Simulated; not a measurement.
Reactions of `CB(N)[SiH2]Cl`.

Computed with an electronic-structure code on PBE0-D4/def2-TZVP structures; ΔE is electronic, products minus reactants. CBS: MP2 limit from def2 TZ/QZ plus the TZ coupled-cluster correction, frozen cores. This one scheme is used for every species. def2 core potentials past Kr. For Sn, Te outer-core shells are correlated without core-valence functions, which leaves a few kJ/mol of doubt a bond. Each species was taken in one conformer, which may not be the lowest.

(1) Order these by ΔE at CCSD(T)/CBS, lowest first. (An estimate is asked.)
A. `CB(N)[SiH2]Cl` + HCl → `CB(N)Cl` + `[SiH3]Cl`
B. `CB(N)[SiH2]Cl` → `BC[SiH](N)Cl`
C. `CB(N)[SiH2]Cl` + `[OH][SnH3]` → `Cl[SiH2][O][SnH3]` + `CBN`
D. `CB(N)[SiH2]Cl` → `NBC[SiH2]Cl`
E. `CB(N)[SiH2]Cl` + H₂Te → `CB(N)[TeH]` + `[SiH3]Cl`
F. `CB(N)[SiH2]Cl` + `C[SiH](C)[AlH2]` → `CB(N)[SiH3]` + `C[SiH](C)[AlH][Cl]`
G. `CB(N)[SiH2]Cl` + `BCC[SiH3]` → `BCC[SiH2]Cl` + `CB(N)[SiH3]`
H. `CB(N)[SiH2]Cl` + H₂ → `CB(N)[SiH3]` + HCl

Largest T1 diagnostic: 0.014, for `[OH][SnH3]`.

Results:

(1) C (-147.1 kJ/mol), A (-104.7 kJ/mol), F (-81.4 kJ/mol), E (-66.1 kJ/mol), D (-31.3 kJ/mol), G (-6.3 kJ/mol), B (+43.4 kJ/mol), H (+77.1 kJ/mol).

Wall-clock times of runs on species here (2 to 13 atoms): PBE0-D4/def2-TZVP relaxation (17 runs), 0.15 to 96 s each; PBE0-D4/def2-TZVP vibrational analysis (10 runs), 0.15 s to 8.7 min each. They ran on 2 to 4 threads of various AMD EPYC, Arm Neoverse and Intel Xeon processors (where recorded). Some hosts were shared, so the times are rough. The program was a development build.
